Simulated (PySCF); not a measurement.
## Two-component Hartree-Fock for Fr⁷⁴⁺ (francium, charge +74)

Start: [Ne] 3s2 3p1; 3p3/2 filled at m_j = +3/2. Calculated with PySCF 2.14 in an uncontracted even-tempered set (17 s from 28 bohr⁻², ratio 2.4; 14 p from 37 bohr⁻², ratio 2.4; 4 d from 120 bohr⁻², ratio 2.6; 4 f from 180 bohr⁻², ratio 2.6): generalised Hartree-Fock with the X2C-1e Hamiltonian and a Gaussian nucleus; one run each with spin-orbit coupling (SO) screened by Boettger's factors, then bare. This is a chosen level, not necessarily the ground level.

| spinor shell | electrons | ε, screened SO (eV) | ε, bare SO (eV) | weight of nominal j (bare SO) | rms radius, bare SO (bohr) |
| --- | --- | --- | --- | --- | --- |
| 1s1/2 | 2 | -108673.1 | -108671.1 | 1.000 | 0.0166 |
| 2s1/2 | 2 | -25377.5 | -25377.0 | 1.000 | 0.0662 |
| 2p1/2 | 2 | -24720.7 | -24786.9 | 1.000 | 0.0555 |
| 2p3/2 | 4 | -21737.4 | -21720.0 | 1.000 | 0.0642 |
| 3s1/2 | 2 | -10285.7 | -10285.6 | 1.000 | 0.159 |
| 3p3/2 | 1 | -9276.5 | -9271.7 | 1.000 | 0.163 |

```json
{"quantity": "E (hartree)", "screened SO": "-17060.06088", "bare SO": "-17062.26262"}
{"quantity": "M_J", "screened SO": "3/2", "bare SO": "3/2"}
{"quantity": "⟨J²⟩", "screened SO": "3.750", "bare SO": "3.750"}
{"quantity": "⟨L²⟩", "screened SO": "2.067", "bare SO": "2.070"}
{"quantity": "⟨S²⟩", "screened SO": "0.817", "bare SO": "0.820"}
```

Each row is a mean over spinors that exchange with the open shell spreads, by up to 34.965 eV (3s1/2).

Breit and QED terms are absent; they matter most for the inner s and p1/2 levels.

Densities and radii are taken from the X2C orbitals without a picture-change correction, which distorts them close to the nucleus.
